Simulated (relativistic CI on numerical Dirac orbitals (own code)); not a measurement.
## Hyperfine structure of Ac II, mass number 227

Calculated at this level of theory: Dirac-Coulomb-Breit CI, KLI orbitals optimised for each configuration, model QED, valence Slater integrals scaled by 0.85, P86 correlation energy added to each configuration (own radial code, finite nucleus).

CI space (outside the closed core [Rn]): 7s2, 7s 6d, 6d2, 7s 7p, 6d 7p, 7s 5f, 7p2, 7s 7d, 5f 6d, 5f2, 6d 7d, 7s 8s, 5f 7p, 6d 6f, 7d2, 7s 8p. Levels of other configurations are missing.

Nuclear spin I = 3/2, μ = 1.1 μN, Q = 1.74 b (tables of Stone and Pyykkö). The electronic factors are computed for point nuclear moments, without core polarisation; leaving it out makes A of s and p electrons in near-neutral atoms 20 to 40 % too small, and it can dominate for d and f shells.

```csv
Level,E (cm⁻¹),A (MHz),B (MHz)
7s 6d 3D_1,4692.1,-3547,340
7s 6d 3D_2,5032.7,3217,477
7s 6d 3D_3,6316.0,2795,728
7s 6d 1D_2,8143.3,-1274,319
6d2 3F_2,12565.3,299,248
6d2 3F_3,13601.2,202.8,192
6d2 3F_4,14825.9,153.2,380
6d2 3P_1,17646.5,-51.84,250
```

Levels with J = 0, under 50 % of one LS term, or S terms without an open s electron are left out. Small factors come from cancelling terms and can be off by tens of per cent or more.

For a near-neutral ion this model can misplace configurations by up to about 10,000 cm⁻¹ (more where the count of f electrons changes) and terms by 10 to 25 % of their spread. Rates follow the energies as ν³ (E1, M1) or ν⁵ (E2), so they and the lifetimes can be off by large factors. The fine structure of a lone outer electron comes out too small, for d and f at times inverted, and misplaced configurations move strength between like terms. 20 of the 24 excited levels that our extract of the measured tables holds in this range could be paired (the sources list more); they are missed by 1665 cm⁻¹ on average and 9067 at most, and levels without a partner can miss by more.

Problem. Give the hyperfine levels of 7s 6d 3D_1 relative to its centre of gravity.

Solution. With K = F(F + 1) − I(I + 1) − J(J + 1), E = AK/2 + B[¾K(K + 1) − I(I + 1)J(J + 1)]/[2I(2I − 1)J(2J − 1)]: F = 1/2: 9292, F = 3/2: 3207, F = 5/2: -5236 MHz.

LS names give the leading component of a level, which can be under half, so a name can repeat, a term be missing and a line seem to break the LS rules.

Time and hardware: the run behind this took 3.8 s on one thread (processor not recorded).
